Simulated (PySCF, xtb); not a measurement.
Al2(mu-OMe)2(Cl)4 (C2H6Al2Cl4O2), SMILES C[O][Al]([Cl])[Cl].C[O][Al]([Cl])[Cl] (of the two monomers; the molecule is their bridged dimer), neutral, multiplicity 1.

GFN2-xTB run with xtb at its own geometry gives an orbital gap of 6.53 eV and a dipole moment of 0.07 D.

Geometry optimised at PBE-D3(BJ)/def2-SVP. The isomer is the one that the SMILES or the coordinates give; other isomers of the formula were not compared. The values are those of a single conformer.

Task: What does PBE/def2-SVP (PySCF) give? (An estimate is asked for; the answer gives what the named calculation found.)

Result: gap 6.26 eV (levels -7.38 and -1.12 eV), dipole 0.00 D.
